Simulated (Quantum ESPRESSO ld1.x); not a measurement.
Results of a calculation; reference values are marked as such.
All-electron atom: Pa5+ in [Rn] (the NIST ground configuration). Code: ld1.x of Quantum ESPRESSO 7.5. Model: Dirac Kohn-Sham, revPBE, spin-unpolarised, spherical densities, point nucleus. Some entries of the table are withheld. Estimate them.

orbital,occ.,eigenvalue (eV),<1/r> (bohr^-1),r(max) (bohr)
1s1/2,2,-112851,120.7,0.008270
2s1/2,2,-21032.6,30.41,0.04933
2p1/2,2,-20269.2,(1),0.03532
2p3/2,4,-16641.9,(2),0.04413
3s1/2,2,-5330.45,11.07,0.1392
3p1/2,2,-4985.04,10.96,0.1290
3p3/2,4,-4151.67,8.902,0.1465
3d3/2,4,-3605.26,8.805,0.1128
3d5/2,6,-3435.33,8.386,0.1174
4s1/2,2,-1389.50,4.740,0.3100
4p1/2,2,-1234.67,4.625,0.3062
4p3/2,4,-1018.61,3.917,0.3403
4d3/2,4,-772.176,3.735,0.3284
4d5/2,6,-732.340,3.588,0.3382
4f5/2,6,-408.906,3.316,0.2887
4f7/2,8,-398.632,3.261,0.2930
5s1/2,2,-348.659,2.093,0.6470
5p1/2,2,(3),1.981,(4)
5p3/2,4,(5),1.723,(6)
5d3/2,4,-151.437,1.505,0.7998
5d5/2,6,-143.872,1.452,0.8231
6s1/2,2,(7),0.9175,1.362
6p1/2,2,-77.1802,0.8302,1.473
6p3/2,4,-67.2725,0.7350,1.635

Answer. 
(1) 2p1/2 <1/r> (bohr^-1): 30.29
(2) 2p3/2 <1/r> (bohr^-1): 22.50
(3) 5p1/2 eigenvalue (eV): -289.154
(4) 5p1/2 r(max) (bohr): 0.6668
(5) 5p3/2 eigenvalue (eV): -238.612
(6) 5p3/2 r(max) (bohr): 0.7380
(7) 6s1/2 eigenvalue (eV): -95.4690

Timing: the run behind this took 0.96 s on one thread (processor not recorded).
